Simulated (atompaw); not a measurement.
Pseudopotential generation for lanthanum: PAW (atompaw), PBE, scalar-relativistic.

- Element: lanthanum
- Generator: atompaw 4.2.0.5
- Type: PAW
- Functional: PBE
- Relativity: scalar-relativistic
- Frozen core: [Kr]
- Valence charge: 21
- Reference configuration: 4d10 4f0 5s2 5p6 5d1 6s1.5 6p0.5
- Partial waves: 5s (bound); 6s (bound); 5p (bound); 6p (bound); 4d (bound); 5d (bound); 4f (bound, empty); 4f channel at 0.6 Ry
- Local potential: troulliermartins scheme with l = 4 at 0.5 Ry, radius 1.95 bohr
- Core correction: smooth core density matched at 2.95 bohr
- Augmentation charge: besselshape compensation charge, radius 2.90 bohr; PAW radius 3.00 bohr; waves and projectors: bloechl

All-electron outer shells of the reference configuration (PBE, scalar-relativistic, ld1.x):

```
shell  level (eV)  outermost node (bohr)  outermost maximum (bohr)
   4s     -267.03                   0.34                      0.61
   4p     -200.57                   0.34                      0.63
   4d     -104.42                   0.32                      0.68
   5s      -39.49                   0.77                      1.41
   5p      -22.96                   0.83                      1.58
   4f       -4.91                      –                      0.75
   6s       -3.99                   1.86                      3.79
   5d       -3.54                   0.95                      2.21
   6p       -1.61                   2.20                      4.93
```

Calculated quality:

```json
{"Cutoffs needed": "55 Ry and 80 Ry (the cutoffs (Ry, on a coarse ladder) from which the occupation-weighted sum of valence levels, in a spherical-Bessel basis at the reference potential, stays within 10 and 1 mRy of its value at 400 Ry)", "Ghost test": "ghost state, extra bound levels that the all-electron valence spectrum of the same l lacks: s at -8.6 eV; a true bound ghost makes a file unfit for plane-wave use (spherical-Bessel basis up to 400 Ry, 20 bohr box)", "Lowest eigenvalue of the overlap operator": "0.08 (s channel)", "Overlap eigenvalues printed by atompaw (projector basis)": "0.00828, 0.0787, 2.36, 2.57, 2.86, 5, 14.4, 58.1", "Warning": "the pseudo core plus compensation charge is negative at some radii, so no UPF file was written", "Share of each valence orbital outside the PAW sphere": "5s 1 %, 6s 84 %, 5p 4 %, 6p 95 %, 4d 0 %, 5d 40 %, 4f 2 %"}
```

Generation and tests took about 12 s on one core of a shared server CPU.
